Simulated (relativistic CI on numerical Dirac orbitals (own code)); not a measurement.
Radial Dirac CI calculation of Og⁷¹⁺: levels, rates and radial parameters.

Command:

```sh
python run_levels.py task.json out
```

Input:

```
atom Og  Z=118  charge=71  electrons=47
nucleus A=295  rms_radius_fm=6.1352
hamiltonian dirac-coulomb  breit=on  qed=on  c_scale=1
orbitals kli  potential=per-configuration
slater_scale 1
correlation none
mixing on
configurations
  [Kr] 4d10 4f
  [Kr] 4d9 4f2
  [Kr] 4d8 4f3
  [Kr] 4d10 5s
  [Ar] 3d10 4s2 4p5 4d10 4f2
  [Ar] 3d10 4s2 4p4 4d10 4f3
  [Kr] 4d10 5p
  [Kr] 4d9 4f 5s
  [Kr] 4d8 4f2 5s
  [Ar] 3d10 4s2 4p5 4d9 4f3
  [Ar] 3d10 4s 4p6 4d10 4f2
  [Kr] 4d9 5s2
  [Kr] 4d10 5d
  [Kr] 4d8 4f2 5p
  [Kr] 4d9 4f 5p
  [Kr] 4d10 5f
  [Kr] 4d9 5s 5p
  [Kr] 4d8 4f 5s2
  [Kr] 4d8 4f2 5d
  [Ar] 3d10 4s2 4p5 4d9 4f2 5s
  [Kr] 4d10 5g
  [Ar] 3d10 4p6 4d10 4f3
  [Kr] 4d9 4f 5d
  [Ar] 3d10 4s 4p6 4d9 4f3
  [Ar] 3d10 4s2 4p5 4d10 4f 5s
  [Kr] 4d9 5s 5d
  [Ar] 3d10 4s2 4p5 4d10 5s2
  [Kr] 4d9 5p2
  [Kr] 4d10 6s
  [Kr] 4d8 4f 5s 5p
  [Ar] 3d10 4s2 4p5 4d9 4f2 5p
  [Kr] 4d9 4f 5f
  [Kr] 4d10 6p
  [Kr] 4d9 5p 5d
  [Ar] 3d10 4s2 4p5 4d10 5s 5p
  [Kr] 4d9 4f 5g
  [Kr] 4d8 4f 5s 5d
  [Ar] 3d10 4s2 4p5 4d10 4f 5p
  [Ar] 3d10 4s2 4p5 4d9 4f 5s2
  [Kr] 4d8 4f 5p2
end
```

Hardware: one thread of Neoverse-V1, on a shared host. Rates were computed among at most 500 levels.

Question: How large is the problem, and how long does it take?

Answer: 22790 determinants at the lowest M give 22790 levels; 283 SCF iterations in all; about 130 s of CPU and 1.6 GiB at the peak.
